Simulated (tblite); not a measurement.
Compound: C3H12FPSi2 (charge +1 and doublet state).
SMILES with atom numbers: `[CH3:1][CH2:2][CH2:3][Si@H:4]([F:5])[PH+:6][SiH3:7]` (hydrogens: H8, H9, H10 on C1; H11, H12 on C2; H13, H14 on C3; H15 on Si4; H16 on P6; H17, H18, H19 on Si7)

Computed with GFN2-xTB (tblite), gas phase: L-BFGS steps from a force-field or distance-geometry start until the largest atomic force falls under 0.01 eV/Å.

Step 30: E = -622.2252 eV
```
atom  x, y, z in Å  |  force x, y, z in eV/Å
C1     -2.6091    0.6381    0.3582   -0.046   0.051  -0.023
C2     -2.0674   -0.7481    0.6783    0.003   0.009  -0.008
C3     -1.1180   -1.2929   -0.3975   -0.031  -0.019  -0.023
Si4     0.2762   -0.1410   -0.9368   -0.016  -0.056  -0.059
F5      1.4103   -0.9515   -1.7409   -0.022   0.013   0.022
P6      1.5902    0.3700    0.8842    0.078  -0.045  -0.035
Si7     3.8891    0.5868    0.6753   -0.045   0.002   0.015
H8     -1.8532    1.4097    0.5059    0.033  -0.051  -0.032
H9     -2.9613    0.6927   -0.6683   -0.011  -0.035  -0.031
H10    -3.4499    0.8694    1.0064    0.018   0.011   0.030
H11    -2.9041   -1.4435    0.7678    0.055   0.014   0.063
H12    -1.5514   -0.7113    1.6416   -0.004  -0.054  -0.012
H13    -0.6663   -2.2263   -0.0384   -0.065   0.015  -0.042
H14    -1.7021   -1.5529   -1.2858    0.001  -0.004   0.050
H15     0.1104    1.0879   -1.6941   -0.010   0.051   0.009
H16     1.0745    1.5418    1.3996   -0.035   0.081   0.035
H17     3.9265    1.3355   -0.5835    0.052   0.015  -0.010
H18     4.2702    1.3446    1.8591    0.021   0.012   0.041
H19     4.3257   -0.7996    0.5916    0.022  -0.010   0.010
```

Step 31: E = -622.2267 eV
```
atom  x, y, z in Å  |  force x, y, z in eV/Å
C1     -2.6124    0.6372    0.3606   -0.044   0.053  -0.027
C2     -2.0692   -0.7488    0.6768   -0.005   0.045   0.002
C3     -1.1176   -1.2900   -0.3982   -0.024  -0.002  -0.008
Si4     0.2765   -0.1404   -0.9454   -0.029  -0.020  -0.026
F5      1.4082   -0.9575   -1.7447   -0.015   0.008   0.007
P6      1.5956    0.3702    0.8754    0.014   0.012  -0.013
Si7     3.8930    0.5870    0.6792   -0.040   0.004   0.021
H8     -1.8522    1.4064    0.4968    0.033  -0.039  -0.034
H9     -2.9789    0.6900   -0.6605   -0.009  -0.031  -0.048
H10    -3.4438    0.8712    1.0194    0.011   0.015   0.038
H11    -2.9067   -1.4430    0.7665    0.063  -0.004   0.051
H12    -1.5550   -0.7110    1.6404    0.012  -0.064   0.001
H13    -0.6648   -2.2200   -0.0347   -0.043  -0.018  -0.043
H14    -1.6991   -1.5539   -1.2855   -0.027  -0.017   0.019
H15     0.1130    1.0900   -1.7037   -0.006   0.019   0.022
H16     1.0744    1.5406    1.3984   -0.003   0.018   0.007
H17     3.9327    1.3358   -0.5788    0.060   0.023  -0.020
H18     4.2656    1.3444    1.8662    0.026   0.010   0.037
H19     4.3308   -0.7989    0.5947    0.026  -0.012   0.012
```

Step 32: E = -622.2278 eV
```
atom  x, y, z in Å  |  force x, y, z in eV/Å
C1     -2.6155    0.6374    0.3618   -0.025   0.028  -0.022
C2     -2.0704   -0.7484    0.6757   -0.006   0.053   0.011
C3     -1.1178   -1.2879   -0.3988   -0.019   0.011   0.002
Si4     0.2761   -0.1404   -0.9519   -0.033   0.014   0.004
F5      1.4064   -0.9615   -1.7473   -0.007   0.000  -0.008
P6      1.5997    0.3707    0.8690   -0.043   0.053   0.003
Si7     3.8949    0.5872    0.6824   -0.018   0.008   0.020
H8     -1.8509    1.4033    0.4897    0.028  -0.020  -0.038
H9     -2.9914    0.6875   -0.6559   -0.010  -0.021  -0.047
H10    -3.4392    0.8728    1.0293    0.006   0.023   0.034
H11    -2.9072   -1.4426    0.7666    0.052  -0.019   0.038
H12    -1.5574   -0.7121    1.6395    0.025  -0.054   0.010
H13    -0.6647   -2.2159   -0.0331   -0.025  -0.041  -0.038
H14    -1.6975   -1.5548   -1.2849   -0.053  -0.024  -0.011
H15     0.1148    1.0917   -1.7100   -0.004  -0.004   0.030
H16     1.0743    1.5400    1.3977    0.022  -0.030  -0.015
H17     3.9382    1.3364   -0.5758    0.064   0.021  -0.014
H18     4.2628    1.3444    1.8717    0.024   0.003   0.027
H19     4.3349   -0.7985    0.5970    0.023  -0.003   0.014
```

Task: Estimate the geometry and energy of step 33. (The exact step hangs on the optimiser's Hessian estimate; all steps are aligned on step 32, rigid shifts and turns removed.)

Result: E = -622.2290 eV, largest force 0.114 eV/Å
```
atom  x, y, z in Å  |  force x, y, z in eV/Å
C1     -2.6184    0.6380    0.3620    0.004  -0.009  -0.011
C2     -2.0715   -0.7472    0.6752    0.000   0.037   0.019
C3     -1.1185   -1.2859   -0.3994   -0.016   0.016   0.006
Si4     0.2753   -0.1405   -0.9574   -0.033   0.037   0.031
F5      1.4040   -0.9655   -1.7499   -0.002  -0.002  -0.018
P6      1.6031    0.3726    0.8631   -0.088   0.072   0.009
Si7     3.8961    0.5877    0.6857    0.012   0.014   0.013
H8     -1.8488    1.3996    0.4822    0.018   0.005  -0.043
H9     -3.0018    0.6840   -0.6531   -0.013  -0.009  -0.036
H10    -3.4346    0.8748    1.0379   -0.001   0.034   0.024
H11    -2.9063   -1.4426    0.7685    0.031  -0.030   0.021
H12    -1.5587   -0.7142    1.6390    0.036  -0.030   0.014
H13    -0.6663   -2.2135   -0.0333   -0.009  -0.053  -0.028
H14    -1.6972   -1.5550   -1.2844   -0.075  -0.024  -0.035
H15     0.1152    1.0937   -1.7139   -0.001  -0.022   0.033
H16     1.0744    1.5399    1.3973    0.038  -0.059  -0.029
H17     3.9446    1.3371   -0.5735    0.065   0.014   0.004
H18     4.2608    1.3444    1.8775    0.020  -0.007   0.010
H19     4.3390   -0.7981    0.5993    0.014   0.015   0.017
```

The energy changes by -0.0013 eV. The first-order estimate −F·Δx gives -0.0017 eV and the mean of the old and new forces, exact on a quadratic surface, -0.0013 eV. The step makes an angle of 71° with the force vector and moves no atom by more than 0.011 Å.

The cost below is that of the whole relaxation. On Arm Neoverse V2, one thread, shared host with 96 logical CPUs at a one-minute load of 64, this took 1.2 s.
